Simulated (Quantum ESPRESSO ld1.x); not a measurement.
Se2+, configuration [Ar] 3d10 4s2 4p2.

Method: Dirac Kohn-Sham, LDA (Slater exchange, Perdew-Zunger correlation), spin-unpolarised, spherical densities, point nucleus; open shells are shared between the two j in proportion to 2j + 1; speed of light set to 685.18 atomic units (5 times the physical value, a model run); computed with ld1.x of Quantum ESPRESSO 7.5.

Energy parts (hartree):
part                     energy
total                 -2398.055
kinetic                2398.197
electron-nucleus      -5714.574
Hartree                1001.315
exchange-correlation    -82.994

Orbitals (lengths in bohr, moments of r in powers of bohr; <r^-3> diverges for s and p1/2; r(90%) holds 90 % of the orbital's charge):
1s1/2: occ. 2; eigenvalue (hartree) -452.435; r(90%) 0.0801
2s1/2: occ. 2; eigenvalue (hartree) -58.2158; r(90%) 0.309
2p1/2: occ. 2; eigenvalue (hartree) -52.4115; r(90%) 0.282
2p3/2: occ. 4; eigenvalue (hartree) -52.3523; r(90%) 0.282; <r^-3> 1149
3s1/2: occ. 2; eigenvalue (hartree) -8.39232; r(90%) 0.873
3p1/2: occ. 2; eigenvalue (hartree) -6.39598; r(90%) 0.910
3p3/2: occ. 4; eigenvalue (hartree) -6.38767; r(90%) 0.910; <r^-3> 162.2
3d3/2: occ. 4; eigenvalue (hartree) -2.84279; r(90%) 1.04; <r^-3> 20.10
3d5/2: occ. 6; eigenvalue (hartree) -2.84145; r(90%) 1.04; <r^-3> 20.07
4s1/2: occ. 2; eigenvalue (hartree) -1.36747; r(90%) 2.52
4p1/2: occ. 0.666667; eigenvalue (hartree) -0.94435; r(90%) 2.97
4p3/2: occ. 1.33333; eigenvalue (hartree) -0.94360; r(90%) 2.97; <r^-3> 14.75

The highest occupied level is 4p3/2 at -25.677 eV. The density falls to 0.001 e/bohr^3 at r = 3.59 bohr.

Cost: the run behind this took 0.74 s of wall time on one thread (processor not recorded).
